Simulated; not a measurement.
Z-matrix (Å, degrees):
```
C
N 1 1.429
H 1 1.092 2 109.8
H 1 1.100 2 112.3 3 -120.2
H 1 1.096 2 111.1 3 119.2
C 2 1.491 1 123.6 3 169.1
Si 2 1.676 1 147.9 3 61.8
H 6 1.096 2 115.4 1 -38.0
H 6 1.091 2 115.4 1 95.1
O 7 1.634 2 121.1 1 -121.7
H 7 1.475 2 123.0 1 17.0
H 10 0.960 7 116.4 2 -29.4
```

Charge 0, multiplicity 1.

(1) List the ωB97M-V/def2-TZVPP orbital energies in eV. (Best estimate.)

Answers

(1) The calculation gave: Occupied: -1807.36, -526.36, -394.13, -281.93, -281.60, -148.34, -102.47, -102.45, -102.44, -31.12, -27.87, -22.78, -19.26, -18.27, -16.17, -15.33, -14.82, -13.73, -13.56, -13.04, -12.89, -11.11, -9.95, -8.73. Lowest empty: 2.26, 2.53, 2.88, 3.72, 3.98, 4.33, 4.65, 4.80.

Wall time of a run on this molecule: wB97M-V/def2-TZVPP single point, 4.9 s. It ran on 4 threads of Intel Xeon 6985P-C. Shared host; development build.
